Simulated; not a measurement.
Values are calculated unless marked as measured or tabulated.
Exchange energies: the exact (Fock) value of the Kohn-Sham orbitals and density-functional approximations, in hartree. Species: As [Ar] 3d10 4s2 4p3; Cs4+ [Kr] 4d10 5s2 5p3. Level of theory: non-relativistic Kohn-Sham, r2SCAN, spin-polarised, spherical densities, point nucleus; meta-GGA in the generalised Kohn-Sham scheme (a radial shooting solver on a logarithmic mesh with Libxc functionals). Every spin shell is full or empty, so the densities are truly spherical. Functionals are evaluated on that one density, not self-consistently.

[
 {"functional": "exact", "As": "-81.4371", "Cs4+": "-182.930"},
 {"functional": "LDA", "As": "-76.847", "Cs4+": "-174.30"},
 {"functional": "PBE", "As": "-81.183", "Cs4+": "-182.12"},
 {"functional": "PBEsol", "As": "-79.401", "Cs4+": "-178.87"},
 {"functional": "RPBE", "As": "-81.409", "Cs4+": "-182.46"},
 {"functional": "PW86", "As": "-81.599", "Cs4+": "-182.48"},
 {"functional": "SOGGA", "As": "-79.386", "Cs4+": "-178.85"},
 {"functional": "B86b", "As": "-81.583", "Cs4+": "-182.87"},
 {"functional": "TPSS", "As": "-81.465", "Cs4+": "-182.32"},
 {"functional": "MS2", "As": "-81.185", "Cs4+": "-181.80"},
 {"functional": "TASK", "As": "-79.442", "Cs4+": "-178.91"}
]

Timing: of two timed runs behind this, the shorter needed 0.15 s of wall time and the longer 0.16 s, on one thread (processor not recorded).
